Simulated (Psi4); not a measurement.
Here is a job for Psi4.
```
memory 2 GB

molecule mol {
-1 1
  O     1.133934   -0.595474    0.060069
  C    -0.172049    0.046248   -0.010546
  O    -0.117490    1.273465    0.033117
  O    -1.108087   -0.728969   -0.101257
  H     1.765446    0.130336    0.127853
}

set basis 6-31g*
set reference rks

energy('blyp')
print_variables()
```

Task: What does this run give for the total energy, number of basis functions, nuclear repulsion energy?

Result: 
The total energy is -264.3770 Eh, the number of basis functions comes out as 62 and the nuclear repulsion energy comes out as 113.5196 Eh.

A gas-phase anion may not be bound at this level; its values then depend on the basis.
